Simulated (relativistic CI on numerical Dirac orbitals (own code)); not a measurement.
# Ac³⁺: O4,5 absorption edge

Computed with this model: Dirac-Coulomb-Breit CI, orbitals from a KLI potential per configuration, model QED, valence Slater integrals scaled by 0.8, multiplet model of core-to-valence dipole absorption; configurations [Xe] 4f14 5d10 6s2 6p6 → [Xe] 4f14 5d9 5f 6s2 6p6; 10 K; Lorentzian 1.5 eV and Gaussian 0.3 eV FWHM. Energies are those of the free ion, without screening or charge transfer. The branching ratio is the share of the lower-energy edge in the whole absorption, uncertain by about 0.02 where the edges overlap. S is read from ⟨S²⟩ = S(S + 1).

free ion: ground-state S = 0.00, centroid 96.91 eV. Peaks (eV, height): 84.5 (6), 97.8 (100).

Strongest unbroadened transitions for free ion:

```json
{"Energy (eV)": "80.19", "Relative strength": "0.1"}
{"Energy (eV)": "84.51", "Relative strength": "5.8"}
{"Energy (eV)": "97.65", "Relative strength": "100.0"}
```
